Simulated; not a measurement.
The numbers below are computed, except where a source is named.
Ionisation of the curium ion Cm+, [Rn] 5f7 7s2, to Cm2+, [Rn] 5f8, under several functionals. Dirac Kohn-Sham, spin-unpolarised, spherical densities, finite nucleus; open shells fill j = l - 1/2 first; a radial shooting solver on a logarithmic mesh with Libxc functionals.

functional                                      E(Cm+) (hartree)  Exc (hartree)  IE (eV)  -e(HOMO) (eV)  <r> HOMO (bohr)  IE error (eV)
OLYP                                                 -31349.1817      -528.0595   10.116         10.095            3.517         -2.284
BP86                                                 -31342.3236      -520.9476   10.992         10.664            3.473         -1.408
LDA (Slater exchange, Perdew-Wang correlation)       -31323.9384      -502.4094   11.181         10.730            3.460         -1.219
LDA (Slater exchange, VWN5 correlation)              -31323.9776      -502.4490   11.174         10.730            3.460         -1.226
RPBE                                                 -31340.1023      -518.7098   10.679         10.362            3.504         -1.721
exchange-only LDA                                    -31313.6983      -492.0746   10.757          9.732            3.516         -1.643

NIST Atomic Spectra Database: 12.4 eV (semi-empirical). Closest: LDA (Slater exchange, Perdew-Wang correlation). The Delta-SCF values span 1.06 eV, the total energies 35.48 hartree. The highest occupied level is 7s1/2. Spin polarisation and multiplet splitting are left out, so open shells lie too high by an amount that depends on their filling.

Beside tabulated values, note that spin-unpolarised runs miss the spin-polarisation part of the exchange energy of open shells.

Run times: 12 timed runs behind this took 0.25 to 0.28 s of wall time each (median 0.26 s), on one thread (processor not recorded).
